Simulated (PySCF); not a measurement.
Some computed properties have been withheld. Give your best values.

C3H12Ge2Si.
SMILES: `[GeH3][GeH2][SiH2]CC=C`

Conformer (atom-mapped SMILES and torsion angles): `[CH2:1]=[CH:2][CH2:3][SiH2:4][GeH2:5][GeH3:6]`: C1–C2–C3–Si4 -102°, C2–C3–Si4–Ge5 -63°, C3–Si4–Ge5–Ge6 4°.

```tsv
property	level	value
point group	PBE0-D3(BJ)/def2-SVP	?
rotational constants A, B, C	PBE0-D3(BJ)/def2-SVP	1.338, 0.749, 0.521 GHz
dipole moment	CAM-B3LYP/def2-SVPD	0.65 D
HOMO energy	CAM-B3LYP/def2-SVPD	-8.55 eV
LUMO energy	CAM-B3LYP/def2-SVPD	?
lowest singlet excitation	TDDFT CAM-B3LYP/def2-SVPD	?
strongest line among the 10 lowest singlet transitions	TDDFT CAM-B3LYP/def2-SVPD	S3 at 6.60 eV (188 nm, f = 0.194)
lowest triplet excitation (Tamm–Dancoff)	TDA CAM-B3LYP/def2-SVPD	4.19 eV
static isotropic polarisability	CAM-B3LYP/def2-SVPD	135.3 au
vertical ionisation energy	ΔSCF CAM-B3LYP/def2-SVPD	9.21 eV
electronic spatial extent ⟨r²⟩ about the centre of nuclear charge	CAM-B3LYP/def2-SVPD	2090 bohr²
13C chemical shifts (computed TMS as zero) by class	GIAO B3LYP/pcSseg-1	?
1H chemical shifts (computed TMS as zero) by class	GIAO B3LYP/pcSseg-1	?
isotropic shieldings of nuclei other than C and H, by class	GIAO B3LYP/pcSseg-1	?
```

Electronic properties: PySCF, gas phase, density fitting. The structure is a single PBE0-D3(BJ)/def2-SVP conformer in the gas phase; no vibrational or solvent corrections. Relativistic effects, spin–orbit coupling among them, are left out although an element past zinc is present. Atoms bound to Ge lack the heavy atom's spin–orbit term in their shielding, so their NMR values are less reliable. NMR classes are plain means over equivalent atoms (diastereotopic ones count apart unless rotation or inversion swaps them), as if these changed places fast; in this geometry the members of some classes differ.

Problem. Give the lowest singlet excitation.

Solution. 6.45 eV (192 nm, f = 0.032).

Problem. Give the point group.

Solution. C1.

Problem. Give the isotropic shieldings of nuclei other than C and H, by class.

Solution. 390 (1 Si), 1613 (1 Ge), 1651 (1 Ge) ppm.

Problem. The LUMO energy?

Solution. 0.42 eV.

Problem. What are the 1H chemical shifts (computed TMS as zero) by class?

Solution. 5.86 (1 H), 5.23 (1 H), 5.10 (1 H), 4.08 (2 H), 3.71 (3 H), 3.44 (2 H), 1.82 (2 H) ppm.

Problem. What are the 13C chemical shifts (computed TMS as zero) by class?

Solution. 144.4 (1 C), 121.7 (1 C), 20.5 (1 C) ppm.

The vertical singlet–triplet gap S1 − T1 is 2.26 eV (TDDFT singlet less Tamm–Dancoff triplet; S1: HOMO→LUMO, weight 0.63; T1: HOMO→LUMO+1, weight 0.41, beside HOMO→LUMO+4, weight 0.21). A dipole of 0.65 D is allowed in C1, and pure rotational transitions are dipole-allowed. The rotational constants make it an asymmetric top with κ = (2B − A − C)/(A − C) = -0.44, nearer the prolate limit (−1). The 10 singlets span 6.45 to 7.55 eV, and their oscillator strengths add up to 1.16.

Wall time of the runs with 18 atoms in the input: B3LYP/pcSseg-1 NMR shielding, 47 s; PBE0-D3(BJ)/def2-SVP geometry optimisation, 2.8 min; TDDFT CAM-B3LYP/def2-SVPD, 8.3 min. They ran on one thread of Arm Neoverse V1. This isn't a like-for-like benchmark. The hosts were shared, so the times are rough.
